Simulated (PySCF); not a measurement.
## Assigning NMR signals

Structure with atom numbers: `[CH2:1]=[CH:2]/[CH:3]=[N:4]/[SiH2:5][NH2:6]`; H(Xn) means a hydrogen on atom n. Ha(C1) is cis to C3; Hb(C1) is trans to C3.

Rapidly exchanging positions averaged, non-relativistic, one conformer, isolated molecule. GFN2-xTB geometry; GIAO PBE0/pcSseg-1 shieldings; PySCF.

Referencing at the same level of theory: TMS for 13C (σref 186.93) and 1H (σref 31.72).

Question: Assign these signals to the numbered atoms. 13C{1H} NMR (computed): δ 170.3, 140.7, 132.7.

Answer: 
170.3 → C3, C=N carbon
140.7 → C2, alkene CH: an sp2 carbon of a C=C bond
132.7 → C1, terminal =CH2 carbon: the olefinic region

Question: Assign these signals to the numbered atoms. 1H NMR (500 MHz, computed): δ 8.84 (d, 1H), 7.11 (m, 1H), 6.61 (m, 1H), 5.80 (m, 1H), 5.45 (s, 2H), 0.16 (br s, 2H).

Answer: 
| δ (ppm) | atoms | environment | reason |
| --- | --- | --- | --- |
| 8.84 | H(C3) | hydrogen on a C=N carbon | – |
| 7.11 | Ha(C1) | hydrogen on a terminal =CH2 carbon | attached to an sp2 carbon and in the plane of the double bond |
| 6.61 | H(C2) | hydrogen on an alkene CH | attached to an sp2 carbon and in the plane of the double bond |
| 5.80 | Hb(C1) | hydrogen on a terminal =CH2 carbon | olefinic region |
| 5.45 | H(Si5) | hydrogen on a silicon bonded to 2 N | – |
| 0.16 | H(N6) | hydrogen on a nitrogen bonded to Si | exchangeable, gas-phase position |

Exchangeable OH/NH protons stand at their gas-phase positions; hydrogen bonding in a real sample shifts them, mostly to higher δ. Shifts are as computed. Against solution values, carbons near 30 ppm lie about +3 ppm off and those near 130 ppm about +5 ppm. Of 1309 compounds with measured shifts, 239 miss one by over three times the rms of a fit or turn the order of signals round; such compounds aren't used in these exercises. No couplings were computed; multiplicities are counted from neighbouring protons, with m where these are inequivalent, close in shift, in a saturated or five-membered ring or joined by F or P, and br s for small geminal =CH2 splittings.

Timing: the PBE0/pcSseg-1 NMR shielding run behind this (14 atoms in its input) took 40 s of wall time on one thread of Arm Neoverse N1, with a peak memory of 0.7 GiB. The host was shared, so the time is rough.
